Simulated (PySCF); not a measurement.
Isomers of C7H12N2.

All values: PBE0/pcSseg-1 (PySCF) at GFN2-xTB geometries, gas phase, one conformer each.

(1) Rank by the lowest Hirshfeld charge on any atom, highest value first.
A. `[CH2:1]=[CH:2]/[C:3](=[N:4]\[N:5]=[CH2:6])[CH:7]([CH3:8])[CH3:9]` with C1–C2–C3–N4 -173°, C3–N4–N5–C6 102°, C2–C3–C7–C8 -163°
B. `[CH3:1][CH:2]([CH3:3])/[N:4]=[CH:5]/[C:6]#[C:7][CH2:8][NH2:9]` with C1–C2–N4–C5 122°, C7–C8–N9–H 59° and -59°
C. `[CH3:1][CH2:2][n:3]1[n:4][c:5]([CH3:6])[cH:7][c:8]1[CH3:9]` with C1–C2–N3–N4 90°
D. `[H]/[N:1]=[CH:2]\[C@:3]1([CH2:4][NH2:5])[CH2:6][C:7]12[CH2:8][CH2:9]2` with N1–C2–C3–C4 -12°, C2–C3–C4–N5 58°, C3–C4–N5–H 178° and 59°
E. `[CH3:1][CH2:2][CH2:3][CH2:4][n:5]1[cH:6][cH:7][cH:8][n:9]1` with C1–C2–C3–C4 -177°, C2–C3–C4–N5 67°, C3–C4–N5–C6 80°
F. `[CH3:1][CH2:2][CH2:3][c:4]1[cH:5][n:6][cH:7][n:8]1[CH3:9]` with C1–C2–C3–C4 179°, C2–C3–C4–C5 -88°

(2) Rank by dipole moment, lowest first.
A. `[H]/[N:1]=[CH:2]\[C@:3]1([CH2:4][NH2:5])[CH2:6][C:7]12[CH2:8][CH2:9]2` with N1–C2–C3–C4 -12°, C2–C3–C4–N5 58°, C3–C4–N5–H 178° and 59°
B. `[CH3:1][CH2:2][n:3]1[n:4][c:5]([CH3:6])[cH:7][c:8]1[CH3:9]` with C1–C2–N3–N4 90°
C. `[CH2:1]=[CH:2][C@H:3]1[CH2:4][N:5]([CH3:6])[N:7]=[C:8]1[CH3:9]` with C1–C2–C3–C4 137°, C2–C3–C4–N5 104°, C3–C4–N5–C6 152°, C4–N5–N7–C8 -12°, C2–C3–C8–N7 -112°
D. `[CH3:1][CH2:2][C@H:3]([CH3:4])[n:5]1[cH:6][cH:7][cH:8][n:9]1` with C1–C2–C3–C4 -175°, C2–C3–N5–C6 -118°
E. `[CH3:1][CH2:2][CH2:3][c:4]1[cH:5][n:6][cH:7][n:8]1[CH3:9]` with C1–C2–C3–C4 179°, C2–C3–C4–C5 -88°
F. `[CH2:1]=[CH:2]/[C:3](=[N:4]\[N:5]=[CH2:6])[CH:7]([CH3:8])[CH3:9]` with C1–C2–C3–N4 -173°, C3–N4–N5–C6 102°, C2–C3–C7–C8 -163°

(3) Rank by HOMO–LUMO gap, highest first.
A. `[CH3:1][CH:2]([CH3:3])/[N:4]=[CH:5]/[C:6]#[C:7][CH2:8][NH2:9]` with C1–C2–N4–C5 122°, C7–C8–N9–H 59° and -59°
B. `[CH3:1][CH2:2][CH2:3][c:4]1[cH:5][n:6][cH:7][n:8]1[CH3:9]` with C1–C2–C3–C4 179°, C2–C3–C4–C5 -88°
C. `[CH3:1][CH2:2][CH2:3][CH2:4][n:5]1[cH:6][cH:7][cH:8][n:9]1` with C1–C2–C3–C4 -177°, C2–C3–C4–N5 67°, C3–C4–N5–C6 80°
D. `[CH2:1]=[CH:2][C@H:3]1[CH2:4][N:5]([CH3:6])[N:7]=[C:8]1[CH3:9]` with C1–C2–C3–C4 137°, C2–C3–C4–N5 104°, C3–C4–N5–C6 152°, C4–N5–N7–C8 -12°, C2–C3–C8–N7 -112°
E. `[CH3:1][CH2:2][n:3]1[n:4][c:5]([CH3:6])[cH:7][c:8]1[CH3:9]` with C1–C2–N3–N4 90°
F. `[H]/[N:9]=[CH:8]/[CH2:7]/[CH:6]=[C:4](\[CH2:3][N:2]=[CH2:1])[CH3:5]` with C1–N2–C3–C4 123°, N2–C3–C4–C5 71°, C4–C6–C7–C8 78°, C6–C7–C8–N9 -125°

## Answers

(1) A (-0.126 e), E (-0.141 e), C (-0.160 e), F (-0.223 e), B (-0.234 e), D (-0.251 e).

(2) F (1.55 D), C (1.76 D), D (2.08 D), B (2.41 D), A (4.12 D), E (4.32 D).

(3) C (7.60 eV), E (7.41 eV), B (7.01 eV), F (6.74 eV), A (6.07 eV), D (5.58 eV).

All values together:

```tsv
SMILES	μ (D)	HOMO (eV)	LUMO (eV)	lowest IAO charge (e)	highest IAO charge (e)	lowest Hirshfeld charge (e)	highest Hirshfeld charge (e)
CC(C)c1cn(C)cn1	3.95	-6.29	0.76	-0.415 (C)	+0.161 (H)	-0.199 (N)	+0.059 (H)
CCn1nc(C)cc1C	2.41	-6.57	0.83	-0.433 (C)	+0.167 (H)	-0.160 (N)	+0.055 (H)
C=C[C@H]1CN(C)N=C1C	1.76	-5.63	-0.06	-0.434 (C)	+0.166 (H)	-0.122 (N/C)	+0.049 (C/H)
CC(C)/N=C/C#CCN	1.35	-7.08	-1.01	-0.562 (N)	+0.250 (H)	-0.234 (N)	+0.113 (H)
CCCn1cc(C)cn1	2.16	-6.61	0.66	-0.426 (C)	+0.160 (H)	-0.149 (N)	+0.058 (H)
CC[C@H](C)n1cccn1	2.08	-7.00	0.67	-0.425 (C)	+0.163 (H)	-0.133 (N)	+0.060 (H)
C=C/C(=N\N=C)C(C)C	1.55	-6.47	-1.18	-0.415 (C)	+0.162 (H)	-0.126 (C)	+0.066 (C)
[H]/N=C/C/C=C(/C)CN=C	1.29	-6.93	-0.18	-0.450 (N)	+0.248 (H)	-0.224 (N)	+0.110 (H)
[H]/N=C\[C@]1(CN)CC12CC2	4.12	-6.47	0.38	-0.567 (N)	+0.251 (H)	-0.251 (N)	+0.116 (H)
CCCc1cncn1C	4.32	-6.21	0.80	-0.419 (C)	+0.163 (H)	-0.223 (N)	+0.062 (H)
CC(C)(C)c1cn[nH]c1	2.27	-6.81	0.58	-0.415 (C)	+0.300 (H)	-0.164 (N)	+0.159 (H)
CCCCn1cccn1	2.17	-7.06	0.54	-0.416 (C)	+0.165 (H)	-0.141 (N)	+0.060 (H)
```

Conformers: `[CH3:1][CH:2]([CH3:3])[c:4]1[cH:5][n:6]([CH3:7])[cH:8][n:9]1` with C1–C2–C4–C5 119°; `[CH3:1][CH2:2][n:3]1[n:4][c:5]([CH3:6])[cH:7][c:8]1[CH3:9]` with C1–C2–N3–N4 90°; `[CH2:1]=[CH:2][C@H:3]1[CH2:4][N:5]([CH3:6])[N:7]=[C:8]1[CH3:9]` with C1–C2–C3–C4 137°, C2–C3–C4–N5 104°, C3–C4–N5–C6 152°, C4–N5–N7–C8 -12°, C2–C3–C8–N7 -112°; `[CH3:1][CH:2]([CH3:3])/[N:4]=[CH:5]/[C:6]#[C:7][CH2:8][NH2:9]` with C1–C2–N4–C5 122°, C7–C8–N9–H 59° and -59°; `[CH3:1][CH2:2][CH2:3][n:4]1[cH:5][c:6]([CH3:7])[cH:8][n:9]1` with C1–C2–C3–N4 -66°, C2–C3–N4–C5 104°; `[CH3:1][CH2:2][C@H:3]([CH3:4])[n:5]1[cH:6][cH:7][cH:8][n:9]1` with C1–C2–C3–C4 -175°, C2–C3–N5–C6 -118°; `[CH2:1]=[CH:2]/[C:3](=[N:4]\[N:5]=[CH2:6])[CH:7]([CH3:8])[CH3:9]` with C1–C2–C3–N4 -173°, C3–N4–N5–C6 102°, C2–C3–C7–C8 -163°; `[H]/[N:9]=[CH:8]/[CH2:7]/[CH:6]=[C:4](\[CH2:3][N:2]=[CH2:1])[CH3:5]` with C1–N2–C3–C4 123°, N2–C3–C4–C5 71°, C4–C6–C7–C8 78°, C6–C7–C8–N9 -125°; `[H]/[N:1]=[CH:2]\[C@:3]1([CH2:4][NH2:5])[CH2:6][C:7]12[CH2:8][CH2:9]2` with N1–C2–C3–C4 -12°, C2–C3–C4–N5 58°, C3–C4–N5–H 178° and 59°; `[CH3:1][CH2:2][CH2:3][c:4]1[cH:5][n:6][cH:7][n:8]1[CH3:9]` with C1–C2–C3–C4 179°, C2–C3–C4–C5 -88°; `[CH3:1][CH2:2][CH2:3][CH2:4][n:5]1[cH:6][cH:7][cH:8][n:9]1` with C1–C2–C3–C4 -177°, C2–C3–C4–N5 67°, C3–C4–N5–C6 80°.

Timing: 12 timed runs behind this (PBE0/pcSseg-1 NMR shielding; inputs of 21 atoms) needed 30 s to 2.5 min of wall time each (median 49 s), on one thread of various Arm Neoverse and Intel Xeon processors (where recorded). Some hosts were shared with other jobs.
